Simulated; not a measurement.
Isolated molecules relaxed with PBE0-D4/def2-TZVP; ΔE leaves out vibrations. CCSD(T)/CBS adds triple-zeta CCSD(T) − MP2 to the extrapolated MP2 energy (def2 sets, frozen cores). Functionals use def2-TZVPP. Each species was taken in one conformer, which may not be the lowest. Close contacts that the SMILES don't draw, and that count in the energies: F···Al 2.06 Å in `[CH3][AlH][SiH2]CF`.

Reaction (formal exchange of groups at the Si–C bond): `[CH3][AlH][SiH2]CF` + `CC1CC1` → `[CH3][AlH][SiH2]C` + `FCC1CC1`

(1) Is it downhill or uphill in electronic energy at CCSD(T)/CBS, and by how much? (Estimate.)

(2) What do these levels give: B97M-V, ωB97X-V, r2SCANh, HF/def2-TZVPP, CCSD/def2-TZVPP, CCSD(T)/def2-TZVPP? (An estimate is asked.)

(3) What do rigid-rotor, harmonic-oscillator terms from PBE0-D4/def2-TZVP frequencies (298.15 K, 1 bar) make of the CCSD(T)/CBS value? (An estimate is asked.)

Largest T1 diagnostic among the species: 0.012.

## Answers

(1) Computed: Downhill: ΔE = -8.5 kJ/mol.

(2) The calculation gave: B97M-V -10.3, ωB97X-V -8.8, r2SCANh -9.1, HF/def2-TZVPP -24.6, CCSD/def2-TZVPP -12.4, CCSD(T)/def2-TZVPP -9.4 kJ/mol.

(3) Computed: ΔZPE = -1.7 kJ/mol, ΔH = -8.6 kJ/mol, ΔS = 37 J/(mol·K), ΔG = -19.5 kJ/mol. Modes under 50 cm⁻¹ make the entropy rough.

From r2SCAN to r2SCAN0 (25 % exact exchange), in def2-TZVPP and without D4, ΔE moves by −3.8 kJ/mol. The D4 term adds +3.7 kJ/mol with B3LYP and +1.8 kJ/mol with PBE0; it sums over pairs of atoms, weighted by their polarisabilities, and B3LYP, whose exchange is more repulsive, gets the larger term. In def2-TZVPP, CCSD(T) changes the Hartree–Fock value by +15.2 kJ/mol (the triples alone add +3.0 kJ/mol) and MP2 changes it by +14.0 kJ/mol.

B3LYP here is the variant with VWN-RPA as its local correlation; programs differ in this.

Wall-clock times of runs on species here (12 to 13 atoms): PBE0-D4/def2-TZVPP single point (4 runs), 2.6 to 4.1 s each; wB97X-V/def2-TZVPP single point (4 runs), 6.5 to 12 s each; B97M-V/def2-TZVPP single point (4 runs), 8.5 to 15 s each; PBE0-D4/def2-TZVP relaxation (4 runs), 14 to 56 s each; PBE0-D4/def2-TZVP vibrational analysis (4 runs), 2.2 to 3.6 min each; CCSD(T)/def2-TZVPP single point (4 runs), 2 to 8 min each. They ran on 2 to 4 threads of Arm Neoverse V1 (where recorded). Some hosts were shared, and the program was a development build.
